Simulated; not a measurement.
Ds I, 110 electrons, occupied as [Rn] 5f14 6d9 7s0.5 7p0.5 (fractional occupations, a model configuration).

Calculated with a radial shooting solver on a logarithmic mesh with Libxc functionals: Dirac Kohn-Sham, PW91, spin-unpolarised, spherical densities, point nucleus; open shells fill j = l - 1/2 first.

Energy parts (hartree):
part                        energy
total                  -45197.6152
kinetic                 64586.6423
electron-nucleus      -125300.8289
Hartree                 16199.7985
exchange-correlation     -683.2270

Orbitals (lengths in bohr, moments of r in powers of bohr; r(max) is where P^2 peaks):
\begin{tabular}{lrrrrr}
orbital & occ. & eigenvalue (hartree) & <r^2> & r(max) & <r> \\ \hline
1s1/2 & 2 & -6743.510 & 0.0001481 & 0.005465 & 0.01008 \\
2s1/2 & 2 & -1358.049 & 0.002115 & 0.03564 & 0.04144 \\
2p1/2 & 2 & -1314.424 & 0.001384 & 0.02363 & 0.03247 \\
2p3/2 & 4 & -952.9831 & 0.002537 & 0.03533 & 0.04556 \\
3s1/2 & 2 & -361.4575 & 0.01398 & 0.1025 & 0.1098 \\
3p1/2 & 2 & -342.1644 & 0.01231 & 0.09373 & 0.1020 \\
3p3/2 & 4 & -255.0945 & 0.01831 & 0.1165 & 0.1253 \\
3d3/2 & 4 & -227.8397 & 0.01343 & 0.08817 & 0.1069 \\
3d5/2 & 6 & -212.7110 & 0.01495 & 0.09376 & 0.1133 \\
4s1/2 & 2 & -101.8974 & 0.06307 & 0.2273 & 0.2359 \\
4p1/2 & 2 & -92.88675 & 0.06164 & 0.2223 & 0.2322 \\
4p3/2 & 4 & -68.27061 & 0.08602 & 0.2641 & 0.2751 \\
4d3/2 & 4 & -55.09739 & 0.08194 & 0.2501 & 0.2667 \\
4d5/2 & 6 & -51.07006 & 0.08891 & 0.2609 & 0.2782 \\
4f5/2 & 6 & -33.75968 & 0.07673 & 0.2139 & 0.2577 \\
4f7/2 & 8 & -32.58441 & 0.07981 & 0.2185 & 0.2631 \\
5s1/2 & 2 & -25.74128 & 0.2462 & 0.4544 & 0.4689 \\
5p1/2 & 2 & -21.84071 & 0.2577 & 0.4604 & 0.4787 \\
5p3/2 & 4 & -14.90911 & 0.3573 & 0.5398 & 0.5641 \\
5d3/2 & 4 & -9.46857 & 0.4078 & 0.5598 & 0.5997 \\
5d5/2 & 6 & -8.48352 & 0.4439 & 0.5825 & 0.6258 \\
6s1/2 & 2 & -4.37045 & 1.058 & 0.9106 & 0.9741 \\
6p1/2 & 2 & -3.03417 & 1.238 & 0.9635 & 1.051 \\
5f5/2 & 6 & -2.14302 & 0.6493 & 0.6349 & 0.7452 \\
5f7/2 & 8 & -1.94634 & 0.6830 & 0.6480 & 0.7639 \\
6p3/2 & 4 & -1.68482 & 1.897 & 1.165 & 1.299 \\
7s1/2 & 0.5 & -0.31796 & 7.807 & 2.209 & 2.620 \\
6d3/2 & 4 & -0.28789 & 3.954 & 1.444 & 1.832 \\
6d5/2 & 5 & -0.19894 & 4.866 & 1.543 & 2.018 \\
7p1/2 & 0.5 & -0.09956 & 15.52 & 2.762 & 3.622 \\
7p3/2 & 0 & -0.03584 & 35.50 & 4.028 & 5.472 \\
\end{tabular}

The highest occupied level is 7p1/2 at -2.709 eV. The density falls to 0.001 e/bohr^3 at r = 4.53 bohr.

Run time: the calculation behind this took 0.33 s (wall time) on one thread (processor not recorded).
